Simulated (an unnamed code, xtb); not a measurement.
One start, two levels: WF6 (intended: SMILES [F][W]([F])([F])([F])([F])[F]), all coordinates scaled by 0.88.

```xyz
7

W     -0.0004    -0.0003    -0.0010
F     -0.0427    -0.1398    -1.6100
F      0.0435     0.1395     1.6072
F     -0.9291    -1.3148     0.1464
F      1.3216    -0.9266     0.0450
F     -1.3211     0.9281    -0.0427
F      0.9281     1.3139    -0.1449
```
Charge 0, spin multiplicity 1.

With GFN2-xTB (xtb 6.7.1) the first stationary point (minimum) lies 85.6 kcal/mol below the start; the intended bonds are there; point group Oh.

### Question
What does B3LYP (VWN5)-D3(BJ)/def2-TZVP with def2 ECPs, restricted (unnamed code) give from the same start?

### Answer
The same connectivity: the first stationary point (minimum) lies 231.5 kcal/mol below the start; the intended bonds are there; point group Oh.
Distances (Å): W1–F2 1.846, W1–F3 1.846, W1–F4 1.846, W1–F5 1.846, W1–F6 1.846, W1–F7 1.846; angles (°): F2–W1–F3 180.0, F2–W1–F4 90.0, F2–W1–F5 90.0, F2–W1–F6 90.0, F2–W1–F7 90.0, F3–W1–F4 90.0, F3–W1–F5 90.0, F3–W1–F6 90.0, F3–W1–F7 90.0, F4–W1–F5 90.0, F4–W1–F6 90.0, F4–W1–F7 180.0, F5–W1–F6 180.0, F5–W1–F7 90.0 (the first ones only). Spin–orbit coupling is left out, which matters for heavy atoms. Bonds are judged by distance (1.2 times the sum of covalent radii, 1.32 for bridging hydrogen, 1.5 where pieces are held stiffly; atoms across a flat four-ring of two O, N, S or halogen bridges, and doubly bridged s-block atoms, are not joined).
